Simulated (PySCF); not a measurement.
**Peak assignment**

Cartesian coordinates in Å; atom numbers follow the order of the lines, from 1:
```xyz
17

B     0.4085   -0.0191    0.5049
C     0.4584   -0.0826    2.0946
H    -0.5458   -0.1600    2.5434
H     0.9387    0.8191    2.5071
H     1.0437   -0.9511    2.4366
C     1.7877    0.0208   -0.3035
H     1.6490    0.0846   -1.3966
H     2.3836   -0.8834   -0.0982
H     2.3947    0.8879    0.0038
O    -0.4283    1.2368    0.0903
C    -1.2319    1.2160   -0.8861
C    -1.6205    0.0553   -1.5534
C    -1.2201   -1.1521   -0.9833
O    -0.4164   -1.2442   -0.0109
H    -1.6621    2.1905   -1.1663
H    -2.3274    0.0856   -2.3799
H    -1.6403   -2.1048   -1.3423
```

Theoretical values (PySCF 2.14): NMR shieldings at KT2/pcSseg-1/GIAO, J couplings at B3LYP/pcJ-1 (spin–dipole term only in couplings to heteroatoms), geometry: PBE0-D3(BJ)/def2-SVP. No solvent model, a single conformation, non-relativistic, averaged over atoms made equivalent by symmetry, fast rotation or ring inversion.

References, each an isolated molecule treated in the same way: TMS for ¹³C, ¹H.

Task: Assign these signals to the numbered atoms. ¹³C{¹H} NMR (computed): δ 170.6 (CH), 99.4 (CH), 5.8 (CH3).

Result: 
170.6 → C11/C13, carbon bonded to C, O, H
99.4 → C12, carbon bonded to 2 C, H
5.8 → C2/C6, carbon bonded to B, 3 H

Task: Assign these signals to the numbered atoms. ¹H NMR (500 MHz, computed): δ 7.43 (d, J = 4.0 Hz, 2H), 5.00 (t, J = 4.0 Hz, 1H), 0.07 (s, 6H).

Result: 
7.43 → H15/H17, hydrogen on a carbon bonded to C, O
5.00 → H16, hydrogen on a carbon bonded to 2 C
0.07 → H3/H4/H5/H7/H8/H9, hydrogen on a carbon bonded to B

A carbon bonded to boron is broadened by the quadrupolar boron nucleus and is often missing from a measured spectrum. Multiplet labels drop couplings under 1 Hz and merge nearly equal ones. Unscaled 3J(H,H) at this level run about 10 % above measured values. Shifts are as computed. Against solution values, carbons near 30 ppm lie about +2 ppm off and those near 130 ppm about -5 ppm. Of 1211 compounds with measured shifts, 218 miss one by over three times the rms of a fit or turn the order of signals round; such compounds aren't used in these exercises.

Wall times with 17 atoms in the input: KT2/pcSseg-1 NMR shielding, 27 s; B3LYP/pcJ-1 indirect spin-spin coupling, 72 s. They ran on one thread of Intel Xeon 6975P-C. The times give a sense of scale, and aren't a controlled comparison. The hosts were shared, so the times are rough.
